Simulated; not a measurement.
The input (input.yaml):

```yaml
crystal:
  periodic: [false, false, false]
  atoms:
    - { symbol: W, position_ang: [0.0, 0.0, 0.0] }
    - { symbol: F, position_ang: [0.0, 0.0, 2.2] }
    - { symbol: O, position_ang: [1.94, 0.0, 0.0] }
    - { symbol: H, position_ang: [2.2771, -0.9519, -0.0197] }
    - { symbol: O, position_ang: [0.0, 1.94, 0.0] }
    - { symbol: H, position_ang: [-0.6343, 2.2771, -0.71] }
    - { symbol: H, position_ang: [-1.72, 0.0, 0.0] }
    - { symbol: F, position_ang: [0.0, -1.85, 0.0] }
    - { symbol: Cl, position_ang: [0.0, 0.0, -2.39] }
    - { symbol: Cl, position_ang: [1.7678, 1.8416, 0.8482] }
    - { symbol: H, position_ang: [0.8742, 0.9107, 2.0396] }
basis:
  gaussian: { orbitals: def2-SVP }
hamiltonian:
  xc: revpbe
  dispersion: d4
relax:
  f_tol: 0.15
  max_steps: 25
  restrain:
    - { distance: [0, 9], at: 2.39, k: 30.0 }
    - { distance: [10, 1], at: 0.92, k: 30.0 }
    - { distance: [0, 1], at: 3.05, k: 30.0 }
    - { distance: [10, 9], at: 2.57, k: 30.0 }
```

Command:

```bash
$ dft run input.yaml --threads 4 --pin off --max-ram 5120MiB --backend cpu --events-out ev --progress --plain --runs-dir out
```

Hardware: 4 threads of Arm Neoverse V2, with other jobs on the host.

Q: Roughly how long does this run take, and how much memory?

A: 71 s, with a peak of 0.24 GiB, for 23 ionic steps.
